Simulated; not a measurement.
`C=C[Si](O)(O)C=C` + `[NH2][InH2]` → `C=C[NH][InH2]` + `C=C[SiH](O)O`  (substitution at a C–Si bond)

Isolated molecules relaxed with PBE0-D4/def2-TZVP; ΔE leaves out vibrations. CBS: MP2 limit from def2 TZ/QZ plus the TZ coupled-cluster correction, frozen cores. Functionals use def2-TZVPP. B3LYP here is the variant with VWN-RPA as its local correlation; programs differ in this. Elements past krypton have def2 core potentials. For In outer-core shells are correlated without core-valence functions, which leaves a few kJ/mol of doubt a bond. Each species was taken in one conformer, which may not be the lowest.

Is it downhill or uphill in electronic energy at CCSD(T)/CBS, and by how much? (Estimate.)

Computed: Uphill: ΔE = +10.2 kcal/mol.

What do these levels give: B3LYP-D4, ωB97X-V, B2PLYP, PBE, B3LYP, SCS-MP2/def2-TZVPP? (Best estimate.)

Computed: B3LYP-D4 8.5, ωB97X-V 9.2, B2PLYP 8.6, PBE 6.8, B3LYP 7.5, SCS-MP2/def2-TZVPP 9.6 kcal/mol.

Largest T1 diagnostic among the species: 0.016.

From PBE to PBE0 (25 % exact exchange), in def2-TZVPP and without D4, ΔE moves by +0.8 kcal/mol. In def2-TZVPP, CCSD(T) changes the Hartree–Fock value by +1.3 kcal/mol (the triples alone add −0.1 kcal/mol) and MP2 changes it by +1.2 kcal/mol.

Wall-clock times of runs on species here: PBE0-D4/def2-TZVP vibrational analysis (3 runs), 35 s to 2.1 min each. They ran on 2 to 4 threads of Arm Neoverse V2 (where recorded). Some shared hosts; development build.
